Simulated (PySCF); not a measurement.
Isomers of C4H6O2S2Si, mass 177.958 u with the commonest isotopes. Level of theory: PBE0/pcSseg-1 in PySCF (dipole) on a GFN2-xTB geometry, gas phase. One conformer each, none proved a minimum here; rigid rotors.

Question: Order these by dipole moment, smallest first.
A. `[CH3:1][S:2][SiH2:3][S:4][C:5](=[C:6]=[O:7])[CH:8]=[O:9]` with C1–S2–Si3–S4 -179°, S2–Si3–S4–C5 180°, Si3–S4–C5–C6 180°, S4–C5–C8–O9 0°
B. `[O:1]=[C:2]([OH:3])[CH2:4][C:5](=[C:6]=[S:7])[S:8][SiH3:9]` with O1–C2–O3–H -1°, O1–C2–C4–C5 -19°, C2–C4–C5–C6 -96°, C4–C5–S8–Si9 -88°
C. `[CH3:1][S:2][C:3](=[C:4]=[S:5])[SiH2:6][C:7](=[O:8])[OH:9]` with C1–S2–C3–C4 6°, S2–C3–Si6–C7 178°, C3–Si6–C7–O8 130°, Si6–C7–O9–H 180°

Answer: C (2.20 D), B (3.13 D), A (4.52 D).

Question: Order these by out-of-plane moment Σ m c² = (Ia + Ib − Ic)/2, smallest first.
A. `[CH3:1][S:2][C:3](=[C:4]=[S:5])[SiH2:6][C:7](=[O:8])[OH:9]` with C1–S2–C3–C4 6°, S2–C3–Si6–C7 178°, C3–Si6–C7–O8 130°, Si6–C7–O9–H 180°
B. `[O:1]=[C:2]([OH:3])[CH2:4][C:5](=[C:6]=[S:7])[S:8][SiH3:9]` with O1–C2–O3–H -1°, O1–C2–C4–C5 -19°, C2–C4–C5–C6 -96°, C4–C5–S8–Si9 -88°
C. `[CH3:1][S:2][SiH2:3][S:4][C:5](=[C:6]=[O:7])[CH:8]=[O:9]` with C1–S2–Si3–S4 -179°, S2–Si3–S4–C5 180°, Si3–S4–C5–C6 180°, S4–C5–C8–O9 0°

Answer: C (5.02 u·Å²), A (30.14 u·Å²), B (101.80 u·Å²).

Question: Order these by rotational constant A, largest first.
A. `[CH3:1][S:2][SiH2:3][S:4][C:5](=[C:6]=[O:7])[CH:8]=[O:9]` with C1–S2–Si3–S4 -179°, S2–Si3–S4–C5 180°, Si3–S4–C5–C6 180°, S4–C5–C8–O9 0°
B. `[O:1]=[C:2]([OH:3])[CH2:4][C:5](=[C:6]=[S:7])[S:8][SiH3:9]` with O1–C2–O3–H -1°, O1–C2–C4–C5 -19°, C2–C4–C5–C6 -96°, C4–C5–S8–Si9 -88°
C. `[CH3:1][S:2][C:3](=[C:4]=[S:5])[SiH2:6][C:7](=[O:8])[OH:9]` with C1–S2–C3–C4 6°, S2–C3–Si6–C7 178°, C3–Si6–C7–O8 130°, Si6–C7–O9–H 180°

Answer: A (2623 MHz), C (1348 MHz), B (1065 MHz).

```json
{"SMILES": "CS[SiH2]SC(=C=O)C=O", "point group": "near Cs", "Ia (u·Å²)": "192.64", "Ib (u·Å²)": "1002.86", "Ic (u·Å²)": "1185.46", "κ": "-0.93", "μa (D)": "3.49", "μb (D)": "2.88", "μc (D)": "0.05"}
{"SMILES": "CSC(=C=S)[SiH2]C(=O)O", "point group": "C1", "Ia (u·Å²)": "374.95", "Ib (u·Å²)": "742.89", "Ic (u·Å²)": "1057.57", "κ": "-0.53", "μa (D)": "1.72", "μb (D)": "0.49", "μc (D)": "1.29"}
{"SMILES": "O=C(O)CC(=C=S)S[SiH3]", "point group": "C1", "Ia (u·Å²)": "474.60", "Ib (u·Å²)": "652.64", "Ic (u·Å²)": "923.64", "κ": "-0.12", "μa (D)": "2.57", "μb (D)": "1.72", "μc (D)": "0.50"}
```

Run times: 3 timed runs behind this (PBE0/pcSseg-1 NMR shielding; inputs of 15 atoms) took 41 to 47 s of wall time each, on one thread of Arm Neoverse V1 or Arm Neoverse V2. The hosts were shared with other jobs, which can slow a run.
